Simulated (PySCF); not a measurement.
One molecule, a ladder of functionals, a line

Molecule: SMILES O=C[SiH2][GeH3], CH6GeOSi.

Atoms are numbered as in `[O:1]=[CH:2][SiH2:3][GeH3:4]`. Each H is labelled by its parent atom.

GIAO shieldings (ppm, equivalent atoms averaged) in PySCF 2.14.0 with density-fitted response routines on the PBE0-D3(BJ)/def2-SVP geometry, basis pcSseg-2, gas phase, non-relativistic:

```csv
functional,exact exchange (%),σ(C2),σ(Ge4)
BLYP,0,-74.7,1608.0
BP86,0,-70.0,1629.9
PBE,0,-71.3,1643.0
PBE0,25,-66.3,1687.0
mPW1PW91,25,-66.5,1677.5
BHandHLYP,50,-65.0,1700.7
HF,100,-50.9,1785.9
```

(1) Fit each shielding as a line in the percentage of exact exchange.

(2) What does the line predict for B3LYP (20 %), and what does the run give?

Results:

(1) σ(C2) = -72.1 + 0.20 x (rms 1.8 ppm); σ(Ge4) = 1631.4 + 1.56 x (rms 12.5 ppm). The functionals also differ in their semilocal parts, which the line can't hold; Hartree–Fock has no correlation at all.

(2) σ(C2): -68.1 predicted, -71.2 computed; σ(Ge4): 1662.6 predicted, 1646.2 computed ppm.

Timing: 8 timed runs behind this (inputs of 10 atoms) took 22 to 43 s of wall time each (median 37 s), on one thread of Arm Neoverse V2. For example: HF/pcSseg-2 NMR shielding, 22 s; BLYP/pcSseg-2 NMR shielding, 43 s. Each time covers all that its run computed. The hosts were shared with other jobs.
